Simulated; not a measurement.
Reaction (redistribution): `FBO[SiH3]` + `OCC[AsH2]` → `FB[AsH2]` + `OCCO[SiH3]`

Calculated with an electronic-structure code (gas phase, PBE0-D4/def2-TZVP geometries, no zero-point term in ΔE). CBS: MP2 limit from def2 TZ/QZ plus the TZ coupled-cluster correction, frozen cores. DFT in def2-TZVPP. B3LYP here is the variant with VWN-RPA as its local correlation; programs differ in this. For As outer-core shells are correlated without core-valence functions, which leaves a few kJ/mol of doubt a bond. Scalar relativity is left out up to krypton. One conformer a species, not always the lowest.

`FBO[SiH3]`:

```xyz
8

F     0.082    2.538    1.032
B    -0.354    1.332    0.704
O     0.471    0.520    0.024
Si    0.338   -1.020   -0.567
H    -1.464    1.016    1.028
H     1.391   -1.846    0.067
H    -1.005   -1.572   -0.255
H     0.542   -0.966   -2.033
```

`OCC[AsH2]`:

Z-matrix (Å, degrees):
```
C
C 1 1.509
O 1 1.412 2 108.8
H 1 1.099 2 109.7 3 -121.8
H 1 1.101 2 109.1 3 120.4
As 2 1.979 1 116.6 3 64.9
H 2 1.093 1 109.9 3 -56.7
H 2 1.093 1 109.7 3 -174.3
H 3 0.959 1 108.7 2 -176.2
H 6 1.526 2 95.0 1 51.1
H 6 1.519 2 95.8 1 -41.6
```

`FB[AsH2]`:

```xyz
6

F    -0.024   -1.604    1.026
B    -0.090   -0.298    0.844
As    0.776    0.543   -0.786
H    -0.583    0.362    1.716
H    -0.373    1.503   -1.029
H     0.293   -0.505   -1.771
```

`OCCO[SiH3]`:

Z-matrix (Å, degrees):
```
C
C 1 1.508
O 1 1.405 2 111.7
H 1 1.093 2 109.5 3 -118.7
H 1 1.099 2 109.0 3 123.3
O 2 1.417 1 107.8 3 -60.1
H 2 1.098 1 110.0 3 179.2
H 2 1.098 1 109.7 3 59.7
H 3 0.963 1 106.6 2 52.8
Si 6 1.646 2 122.4 1 178.4
H 10 1.489 6 110.7 2 -59.2
H 10 1.480 6 106.3 2 -179.2
H 10 1.489 6 110.6 2 60.9
```

Is it downhill or uphill in electronic energy at CCSD(T)/CBS, and by how much? (Estimate.)

The calculation gave: Uphill: ΔE = +43.8 kcal/mol.

What do these levels give: PBE-D4, r2SCAN-D4, B3LYP-D4, ωB97X-V, ωB97M-V, HF/def2-TZVPP, SCS-MP2/def2-TZVPP, CCSD/def2-TZVPP, HF/def2-QZVPP, MP2/def2-QZVPP, SCS-MP2/def2-QZVPP, MP2/CBS(def2)? (Best estimate.)

The calculation gave: PBE-D4 40.7, r2SCAN-D4 42.6, B3LYP-D4 43.1, ωB97X-V 42.1, ωB97M-V 43.5, HF/def2-TZVPP 44.5, SCS-MP2/def2-TZVPP 45.2, CCSD/def2-TZVPP 44.1, HF/def2-QZVPP 44.8, MP2/def2-QZVPP 45.9, SCS-MP2/def2-QZVPP 45.3, MP2/CBS(def2) 45.7 kcal/mol.

Largest T1 diagnostic among the species: 0.013.

From PBE to PBE0 (25 % exact exchange), in def2-TZVPP and without D4, ΔE moves by +1.3 kcal/mol.

Wall times of runs on species here (6 to 13 atoms): PBE-D4/def2-TZVPP single point (4 runs), 1.4 to 3.8 s each; r2SCAN-D4/def2-TZVPP single point (4 runs), 2.9 to 6.5 s each; B97M-V/def2-TZVPP single point (3 runs), 6 to 13 s each; wB97M-V/def2-TZVPP single point (4 runs), 6.5 to 14 s each; PBE0-D4/def2-TZVP relaxation (4 runs), 14 to 40 s each; PBE0-D4/def2-TZVP vibrational analysis (3 runs), 47 s to 3 min each. They ran on 2 to 4 threads of various AMD EPYC and Arm Neoverse processors (where recorded). Some hosts were shared, so the times are rough. The program was a development build.
